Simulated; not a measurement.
`FC/C=C/[SiH3]` + HBr → `FC/C=C/Br` + SiH₄ at 500 K and 1 bar (substitution at a C–Si bond).

Program: an electronic-structure code. Geometries: PBE0-D4/def2-TZVP. ΔE: electronic, gas phase. CCSD(T)/CBS is the MP2 limit (def2-TZVPP, def2-QZVPP) plus CCSD(T) − MP2 in def2-TZVPP, frozen cores. This one scheme is used for every species. Double bonds are as drawn, so ΔE can hold a change between cis and trans. For Br outer-core shells are correlated without core-valence functions, which leaves a few kJ/mol of doubt a bond. Scalar relativity is left out up to krypton. One conformer a species, not always the lowest.

```
        species  CCSD(T)/CBS energy (Eh)  H − E (kJ/mol)  S (J/(mol·K))
`FC/C=C/[SiH3]`               -507.20526           278.3          404.4
            HBr              -2573.91920            30.5          213.7
    `FC/C=C/Br`              -2789.64036           205.1          381.1
           SiH₄               -291.46306           102.4          230.9
```

H − E and S are ideal-gas, rigid-rotor, harmonic terms from PBE0-D4/def2-TZVP, for one conformer and one mirror image of each species. 1 Eh = 2625.50 kJ/mol, R = 8.31446 J/(mol·K).

By hand: ΔE, ΔH, ΔS and ΔG.

ΔE = (-2789.64036) + (-291.46306) − (-507.20526) − (-2573.91920) = 0.02104 Eh = 55.2 kJ/mol. Δ(H − E) = 205.1 + 102.4 − 278.3 − 30.5 = -1.3, so ΔH = 53.9 kJ/mol. ΔS = 381.1 + 230.9 − 404.4 − 213.7 = -6.1 J/(mol·K). ΔG = 53.9 − 500 × (-6.1)/1000 = 56.9 kJ/mol.

By hand: the equilibrium constant, and the temperature at which ΔG would vanish if ΔH and ΔS stayed fixed.

log₁₀ K = −ΔG/(RT ln 10) = -5.9. ΔH and −TΔS have one sign here, so there is no such temperature.

The number of gas molecules stays the same, so ΔS is small and ΔH decides. A doubt of 5 kJ/mol in ΔE shifts log₁₀ K by 0.5 here. Other conformers and mirror images would add mixing entropy, several J/(mol·K) or more a flexible species. These are equilibria of isolated gas molecules and say nothing of rates. Largest T1 diagnostic: 0.011 (customary marks: 0.02 for closed shells, 0.045 for open ones).

ΔS is within the doubt of such terms, so its sign, and with it that verdict, could turn.

Wall times of runs on species here (2 to 12 atoms): PBE0-D4/def2-TZVPP single point (4 runs), 0.45 to 2.9 s each on 2 to 4 threads; CCSD(T)/def2-QZVPP single point (2 runs), 6.5 to 12 s each on 2 threads; PBE0-D4/def2-TZVP relaxation (4 runs), 2 to 31 s each on 2 to 4 threads; MP2/def2-QZVPP single point (2 runs), 19 to 31 s each on 4 threads; PBE0-D4/def2-TZVP vibrational analysis (4 runs), 3.5 s to 2.7 min each on 2 to 4 threads; CCSD(T)/def2-TZVPP single point (4 runs), 0.89 s to 2.8 min each on 2 to 4 threads. They ran on various AMD EPYC and Arm Neoverse processors (where recorded). Some hosts were shared, so the times are rough. The program was a development build.
